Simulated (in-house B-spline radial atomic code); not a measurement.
Settings and results of a run for Pu⁴⁺ (an excited or competing configuration). Level of theory: Dirac-Hartree-Fock, average of configuration, Fermi nucleus of rms radius 5.8948 fm; calculated with a B-spline radial code for spherical atoms.

Command:
```bash
python run_scf.py task.json out
```
Settings (nuclear radius in fm, mass in u):
```
Z                94
configuration    [Xe] 4f14 5d9 5f4 6s2 6p6 7g1
hamiltonian      dirac
method           hf
spin_polarised   False
nucleus          fermi
rms_radius       5.8948
atomic_mass      244.0642
speed_of_light   137.035999084
```

Output (hartree, bohr):
```
 radial grid: 77 intervals, B-splines of order 8, outer radius 52.1277 bohr

 iter        energy (Eh)    residual
    1      -29632.104575    1.92e+00
    2      -29644.999670    3.48e-01
    3      -29647.480627    1.11e-01
    4      -29647.734053    4.19e-02
    5      -29647.763942    1.15e-02
    6      -29647.767479    2.93e-03
    7      -29647.767693    4.88e-04
    8      -29647.767698    1.01e-04
    9      -29647.767699    3.97e-06
   10      -29647.767699    5.28e-07

 total energy                    -29647.76770
 kinetic                           36659.9352
 electron-nucleus                 -76654.1054
 electron-electron                 10346.4024

 first-order corrections (not in the total)
   Gaunt                            45.4706
   retardation                      -4.7836
   frequency dependence             -1.1167
   self-energy                      37.2191
   Uehling                          -9.5859
   Wichmann-Kroll                    0.5232
   recoil                            0.0375

 orbital      occ     eigenvalue          <r>       <r^2>       <1/r>     <1/r^3>       r_max    small
 1s1/2      2.000     -4511.0765    0.0132266 0.000246466     127.249           -    0.007818  1.34e-01
 2s1/2      2.000      -858.4617    0.0546764  0.00361511      32.338           -     0.04697  3.17e-02
 2p1/2      2.000      -827.5663    0.0441947  0.00248425      32.269           -     0.03337  3.18e-02
 2p3/2      4.000      -670.8026     0.054661  0.00364358     23.3523     38134.7     0.04252  2.67e-02
 3s1/2      2.000      -223.1568     0.142353   0.0233603     11.7517           -      0.1326  1.09e-02
 3p1/2      2.000      -209.1101     0.133687   0.0209766       11.65           -      0.1227  1.09e-02
 3p3/2      4.000      -172.4209      0.15241   0.0270353     9.29907      9580.4      0.1408  9.39e-03
 3d3/2      4.000      -150.3871     0.131467   0.0202914      9.1815     1699.73      0.1082  9.24e-03
 3d5/2      6.000      -143.0874     0.136971   0.0218993     8.71645     1294.03       0.113  8.87e-03
 4s1/2      2.000       -61.0140     0.308847    0.107775     5.02809           -       0.295  3.98e-03
 4p1/2      2.000       -54.5927      0.30699    0.107341     4.91745           -      0.2909  3.88e-03
 4p3/2      4.000       -44.8011     0.342525    0.133299     4.13613     2570.74       0.325  3.34e-03
 4d3/2      4.000       -34.5650     0.338987     0.13242     3.94792     430.242      0.3129  3.11e-03
 4d5/2      6.000       -32.7640     0.349742    0.140719     3.78543     319.049      0.3229  2.98e-03
 5s1/2      2.000       -15.9439     0.641411    0.459327     2.22865           -      0.6105  1.28e-03
 5p1/2      2.000       -13.2959     0.665127    0.496142     2.12115           -      0.6266  1.19e-03
 5p3/2      4.000       -10.9036     0.738787    0.611677     1.83779     607.895      0.6948  1.01e-03
 4f5/2      6.000       -19.2793     0.337008    0.132534      3.5185     79.2966      0.2739  2.62e-03
 4f7/2      8.000       -18.8075     0.342249     0.13653     3.45765     74.0889      0.2782  2.56e-03
 5d3/2      3.600        -6.9333     0.818504    0.759354     1.62565     86.6423      0.7458  8.19e-04
 5d5/2      5.400        -6.5643     0.844307    0.807602     1.56503     63.3628      0.7686  7.75e-04
 5f5/2      1.714        -2.4090      1.14161      1.5262     1.13257     8.93954      0.9367  4.32e-04
 5f7/2      2.286        -2.3621      1.16143     1.57986     1.11164     8.25106      0.9514  4.18e-04
 6s1/2      2.000        -4.1803      1.37175     2.09318    0.972917           -       1.277  3.37e-04
 6p1/2      2.000        -3.2629      1.48474     2.45876      0.8919           -       1.368  2.91e-04
 6p3/2      4.000        -2.7705      1.66005     3.06843    0.778554     115.453       1.529  2.35e-04
 7g7/2      0.444        -0.2591      12.3724      174.22    0.108063  0.00629019       13.83  7.71e-06
 7g9/2      0.556        -0.2592      12.3612     173.935    0.108238  0.00634391       13.82  7.74e-06
```

Run time, properties included: 3.7 s on 1 thread of Arm Neoverse N1, with other jobs on the host.

For the Dirac Hamiltonian the kinetic term is c α·p + (β - 1)c².
